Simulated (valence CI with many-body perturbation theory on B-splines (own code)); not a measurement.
The numbers below are computed, except where a source is named.
## Hyperfine factors and g values of Md⁹⁶⁺

Method: valence CI with perturbative core correlation (CI+MBPT): three valence electrons over a frozen Dirac-Fock core [He], radial functions for each j: 11 s, 11 p, 9 d, 7 f, 5 g, 2 h, 1 i, with the one-electron correlation potential Σ1, the two-electron term Σ2, the three-electron term Σ3, Breit, model QED; selected CI, second order for the rest (own B-spline code, finite nucleus).

The last digits are not significant, and no measured levels were compared; by estimate large intervals hold to a few tenths of a per cent, small ones and those within an open d or f shell to about a per cent.

A/g_I is the dipole constant over the nuclear g factor μ/I (μ in nuclear magnetons, uniformly magnetised nucleus), B/Q the quadrupole constant per barn. Both hold the static response of the core; the bare values leave it out. Large factors of s and p1/2 electrons are usually good to 5 to 10 %; those of open d and f shells near neutrality can be off by tens of per cent, and small factors of p3/2, d and f electrons come from cancelling terms and can be off by a factor of two or in sign, in half-filled shells by more. B is blank for J = 1/2, where it vanishes, and for nearly pure S terms. Energies count from the lowest level.

Levels are named by their leading jj configuration (3d3/2^4 stands for four electrons in 3d with j = 3/2), which in mixed levels can hold well under half, so a name can repeat and another be missing. Letters in brackets count levels of one name in rising energy.

```tsv
Level	E (× 10³ cm⁻¹)	g	A/g_I (MHz)	A/g_I bare	B/Q (MHz/b)	B/Q bare
(2s^2 2p1/2) J=1/2	0.00	0.558	4.62e+07	4.61e+07		
(2s 2p1/2^2) J=1/2	3858.5	1.922	1.25e+08	1.24e+08		
(2s^2 2p3/2) J=3/2	52755	1.263	2400000	2450000	5110000	5120000
(2s 2p1/2 2p3/2) J=3/2 [a]	55453	1.575	2.70e+07	2.68e+07	3980000	3990000
(2s 2p1/2 2p3/2) J=5/2	55784	1.253	3.58e+07	3.56e+07	4800000	4800000
(2s 2p1/2 2p3/2) J=3/2 [b]	56787	0.942	-9440	168000	2360000	2360000
(2s 2p1/2 2p3/2) J=1/2	56809	1.275	-5.33e+07	-5.28e+07		
(2p1/2^2 2p3/2) J=3/2	60696	1.268	2260000	2370000	5010000	5020000
(2s 2p3/2^2) J=5/2	108380	1.386	2.71e+07	2.69e+07	297000	297000
(2s 2p3/2^2) J=1/2	109780	1.886	1.26e+08	1.25e+08		
(2s 2p3/2^2) J=3/2	109790	1.136	-2.24e+07	-2.21e+07	-243000	-243000
(2p1/2 2p3/2^2) J=3/2	112780	1.404	-6560000	-6390000	121000	121000
(2p1/2 2p3/2^2) J=5/2	112910	1.122	1.11e+07	1.12e+07	-10200	-10200
(2p1/2 2p3/2^2) J=1/2	113700	0.558	4.65e+07	4.63e+07		
(2p3/2^3) J=3/2	166170	1.259	2310000	2410000	-5160000	-5170000
(2s^2 3s) J=1/2	186020	1.958	3.71e+07	3.68e+07		
(2s^2 3p1/2) J=1/2	187210	0.629	1.43e+07	1.43e+07		
(2s 2p1/2 3s) J=1/2 [a]	188560	2.342	7.51e+07	7.44e+07		
(2s 2p1/2 3s) J=3/2	188830	1.475	6.99e+07	6.93e+07	-195000	-195000
(2s 2p1/2 3s) J=1/2 [b]	189310	0.600	6.43e+07	6.40e+07		
(2s 2p1/2 3p1/2) J=1/2 [a]	189550	0.214	-3930000	-3670000		
(2s 2p1/2 3p1/2) J=3/2	189810	1.030	6.24e+07	6.19e+07	-183000	-183000
(2s 2p1/2 3p1/2) J=1/2 [b]	190540	1.846	1.28e+08	1.27e+08		
(2p1/2^2 3s) J=1/2	193030	1.960	3.65e+07	3.62e+07		
(2p1/2^2 3p1/2) J=1/2	193920	0.621	1.46e+07	1.45e+07		
(2s^2 3p3/2) J=3/2	202800	1.303	751000	770000	1680000	1680000
(2s^2 3d3/2) J=3/2	203450	0.769	475000	476000	330000	332000
(2s 2p1/2 3p3/2) J=3/2 [a]	205330	1.375	5260000	5220000	1660000	1660000
(2s 2p1/2 3p3/2) J=5/2	205620	1.275	3.48e+07	3.46e+07	1480000	1480000
(2s 2p1/2 3p3/2) J=3/2 [b]	205710	1.211	1.91e+07	1.90e+07	496000	496000
(2s 2p1/2 3p3/2) J=1/2	205740	1.347	-5.63e+07	-5.58e+07		
(2s 2p1/2 3d3/2) J=3/2 [a]	205880	0.582	-9150000	-9010000	315000	317000
(2s 2p1/2 3d3/2) J=5/2	206170	0.958	3.48e+07	3.46e+07	144000	145000
(2s 2p1/2 3d3/2) J=3/2 [b]	206340	1.084	3.29e+07	3.25e+07	215000	215000
(2s 2p1/2 3d3/2) J=1/2	206380	0.457	-5.69e+07	-5.64e+07		
(2s^2 3d5/2) J=5/2	207040	1.172	321000	319000	341000	343000
(2s 2p1/2 3d5/2) J=5/2 [a]	209510	1.280	7140000	7050000	328000	329000
(2p1/2^2 3p3/2) J=3/2	209610	1.272	-4980000	-4920000	1420000	1420000
(2s 2p1/2 3d5/2) J=7/2	209790	1.189	2.48e+07	2.46e+07	131000	132000
(2s 2p1/2 3d5/2) J=5/2 [b]	209920	1.066	3070000	3090000	402000	403000
```

Cost: the calculation behind this took 2.4 min of wall time on one thread of Intel Xeon Platinum 8259CL (Skylake/Cascade Lake). The host was shared with other jobs, which can slow a run.
